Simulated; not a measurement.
Reaction (redistribution): `B[SiH](B)O` + `[F][GeH]1[CH2][O]1` → `B[SiH](O)F` + `[BH2][GeH]1[CH2][O]1`

Gas-phase electronic energies from the program, PBE0-D4/def2-TZVP geometries. CCSD(T)/CBS adds triple-zeta CCSD(T) − MP2 to the extrapolated MP2 energy (def2 sets, frozen cores). Functionals use def2-TZVPP. B3LYP here is the variant with VWN-RPA as its local correlation; programs differ in this. For Ge outer-core shells are correlated without core-valence functions, which leaves a few kJ/mol of doubt a bond. Scalar relativity is left out up to krypton. One conformer a species, not always the lowest.

`B[SiH](B)O`:

```xyz
10

B    -1.158    0.511   -1.131
Si    0.412   -0.271   -0.163
B    -0.012   -0.359    1.786
O     1.878    0.462   -0.422
H    -2.235    0.011   -0.978
H    -1.084    1.450   -1.871
H     0.435   -1.696   -0.649
H    -0.977   -0.977    2.131
H     0.635    0.194    2.625
H     2.106    0.674   -1.328
```

`[F][GeH]1[CH2][O]1`:

Z-matrix (Å, degrees):
```
Ge
C 1 1.883
O 1 1.803 2 46.2
F 1 1.728 2 118.3 3 94.1
H 1 1.518 2 133.7 3 -86.8
H 2 1.090 1 118.1 3 -105.4
H 2 1.089 1 121.5 3 104.7
```

`B[SiH](O)F`:

Cartesian coordinates in Å:
```
B -0.630 0.342 -1.177
Si 0.628 0.085 0.376
O 0.220 -1.234 1.260
F 0.497 1.424 1.255
H -0.266 0.514 -2.302
H -1.813 0.317 -0.986
H 2.066 -0.097 0.082
H -0.703 -1.351 1.491
```

`[BH2][GeH]1[CH2][O]1`:

```xyz
9

B    -0.990   -1.235   -0.999
Ge    0.496   -0.517    0.132
C     0.341    1.312    0.782
O     1.062    1.178   -0.392
H    -1.610   -0.458   -1.656
H    -1.295   -2.387   -0.963
H     1.701   -1.260    0.709
H    -0.621    1.820    0.706
H     0.915    1.547    1.681
```

| level | ΔE (kJ/mol) | difference from CCSD(T)/CBS |
| --- | --- | --- |
| LDA (SPW92) | -131.4 | 4.7 |
| PBE0-D4 | -124.6 | 11.5 |
| ωB97X-V | -118.2 | 17.9 |
| revPBE | -121.6 | 14.5 |
| B3LYP | -130.9 | 5.2 |
| BHLYP | -130.3 | 5.8 |
| CCSD/def2-SVP | -115.0 | 21.1 |
| CCSD(T)/def2-SVP | -117.1 | 19.0 |
| MP2/def2-TZVPP | -136.9 | -0.8 |
| CCSD/CBS(def2) | -134.0 | 2.1 |
| CCSD(T)/CBS | -136.1 | 0 |

**Question.** What do rigid-rotor, harmonic-oscillator terms from PBE0-D4/def2-TZVP frequencies (298.15 K, 1 bar) make of the CCSD(T)/CBS value? (Estimate.)

**Answer.** The program gave: ΔZPE = +4.1 kJ/mol, ΔH = -132.8 kJ/mol, ΔS = -3 J/(mol·K), ΔG = -131.9 kJ/mol.

Largest T1 diagnostic among the species: 0.018.

Leaving LDA and LC-ωPBE aside and taking each functional with its dispersion term where it has one, the values, not all of them listed here, spread over 14.7 kJ/mol, from B2PLYP to ωB97X-V. LDA lies −6.9 kJ/mol from PBE without D4. At CCSD(T), def2-SVP lies +19.0 kJ/mol from the extrapolated value and def2-TZVPP +5.5 kJ/mol.

CCSD(T)/CBS has its own doubt, a few kJ/mol and more with outer-core shells, so smaller differences from it don't rank the levels.

Wall times of runs on species here (7 to 10 atoms): LC-wPBE/def2-TZVPP single point (4 runs), 2.5 to 6 s each; PBE0-D4/def2-TZVPP single point (4 runs), 3 to 5.5 s each; CCSD(T)/def2-SVP single point (4 runs), 2.6 to 9.5 s each; PBE0-D4/def2-TZVP relaxation (4 runs), 32 to 77 s each; CCSD(T)/def2-TZVPP single point (4 runs), 68 s to 3 min each; PBE0-D4/def2-TZVP vibrational analysis (4 runs), 92 s to 3.1 min each. They ran on 2 threads of Arm Neoverse V1 or Intel Xeon Platinum 8259CL. The hosts were shared, so the times are rough. The program was a development build.
